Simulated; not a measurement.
The numbers below are computed, except where a source is named.
Question: The mean radii <r> (bohr) of the occupied orbitals of an atom or ion are listed with their occupations. Level of theory: non-relativistic Kohn-Sham, PBE, spin-polarised, spherical densities, point nucleus (a radial shooting solver on a logarithmic mesh with Libxc functionals).

orbital  occ.      <r>
1s up       1  0.01325
1s down     1  0.01325
2s up       1  0.05501
2s down     1  0.05501
2p up       3  0.04628
2p down     3  0.04628
3s up       1   0.1348
3s down     1   0.1348
3p up       3   0.1272
3p down     3   0.1272
3d up       5   0.1093
3d down     5   0.1093
4s up       1   0.2773
4s down     1   0.2773
4p up       3   0.2740
4p down     3   0.2740
4d up       5   0.2648
4d down     5   0.2648
4f up       7   0.2430
4f down     7   0.2430
5s up       1   0.5377
5s down     1   0.5377
5p up       3   0.5490
5p down     3   0.5490
5d up       5   0.5751
5d down     5   0.5751
5f up       7   0.6392
5f down     6   0.6392
6s up       1    1.092
6s down     1    1.092
6p up       3    1.168
6p down     3    1.168
6d up       5    1.407
6d down     4    1.406
7s up       1    2.638
7s down     1    2.647
7p up       3    3.173
7p down     1    3.251

Name the element and its charge. Open shells, if any, are filled with parallel spins first.

Answer: Z = 114, flerovium, charge 0: Fl in [Rn] 5f13 6d9 7s2 7p4. The 1s radius gives Z: for a bare nucleus <r> = 1.5/Z, 0.01316 bohr for Z = 114, and screening makes it slightly larger (0.01325 here). The occupations add up to 114, and the charge is Z minus that.

The run behind this took 0.39 s of wall time on one thread (processor not recorded).
